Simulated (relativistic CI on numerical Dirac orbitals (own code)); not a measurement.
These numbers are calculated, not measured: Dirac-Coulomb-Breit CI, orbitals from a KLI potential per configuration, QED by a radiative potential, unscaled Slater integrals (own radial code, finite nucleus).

Configuration list (outside the closed core [Ar] 3d10): 4s²4p⁶4d, 4s²4p⁶4f, 4s²4p⁵4d², 4s²4p⁵4d4f, 4s4p⁶4d², 4s4p⁶4d4f, 4s²4p⁶5s, 4s²4p⁶5p, 4s²4p⁶5d, 4p⁶4d²4f, 4s²4p⁵4d5s, 4s²4p⁶5f, 4s4p⁶4f5s, 4s²4p⁵4d5p, 4s²4p⁶5g, 4s²4p⁵4d5d, 4s4p⁶4d5s, 4p⁶4d³, 4p⁵4d⁴, 4p⁵4d³4f, 4p⁶4d4f², 4p⁶4f³, 4p⁵4d²4f², 4p⁵4d4f³, 4p⁶4f²5s, 4s4p⁶4f², 4s4p⁵4f³, 4s4p⁶4f5p, 4s4p⁵4f²5p, 4p⁶4f²5p. Double excitations out of closed p, d and f shells are left out; levels of such configurations are missing from the list, as are those of other unlisted configurations, and high levels can miss mixing partners. These lack a partner that the ground configuration has and come out too high: 4s²4p⁵4d5s, 4s²4p⁵4d5p, 4s²4p⁵4d5d, 4s²4p⁶5d, 4s²4p⁶5f.

At this charge energies of transitions that change n are usually good to better than 1 %, and those within a shell (Δn = 0) to a few per cent.

Outline of the computed level scheme of Ra LII. Lowest level of each configuration: 4s²4p⁶4d ²D3/2 at 0.000 eV; 4s²4p⁵4d² ⁴D°3/2 at 204.706 eV; 4s²4p⁶4f ²F°7/2 at 301.136 eV; 4s²4p⁵4d4f ⁴G5/2 at 491.667 eV.

Some strong electric-dipole decays among the lowest 45 levels: 4s²4p⁵4d² ²D°3/2 → 4s²4p⁶4d ²D3/2 (9.9e+12 s⁻¹); 4s²4p⁵4d² ²P°1/2 → 4s²4p⁶4d ²D3/2 (4.8e+12 s⁻¹); 4s²4p⁶4f ²F°5/2 → 4s²4p⁶4d ²D3/2 (2.9e+12 s⁻¹); 4s²4p⁵4d² ²D°5/2 → 4s²4p⁶4d ²D5/2 (2.3e+12 s⁻¹); 4s²4p⁵4d² ²P°1/2 → 4s²4p⁶4d ²D3/2 (2.0e+12 s⁻¹); 4s²4p⁵4d² ⁴G°5/2 → 4s²4p⁶4d ²D3/2 (1.9e+12 s⁻¹); 4s²4p⁵4d² ²P°3/2 → 4s²4p⁶4d ²D5/2 (1.7e+12 s⁻¹); 4s²4p⁶4f ²F°7/2 → 4s²4p⁶4d ²D5/2 (1.5e+12 s⁻¹).

LS names give the leading component of a level, which can be under half, so a name can repeat, a term be missing and a line seem to break the LS rules.

Cost: the calculation behind this needed 12 s of wall time on one thread of Arm Neoverse V2. The host was shared, so the time is rough.
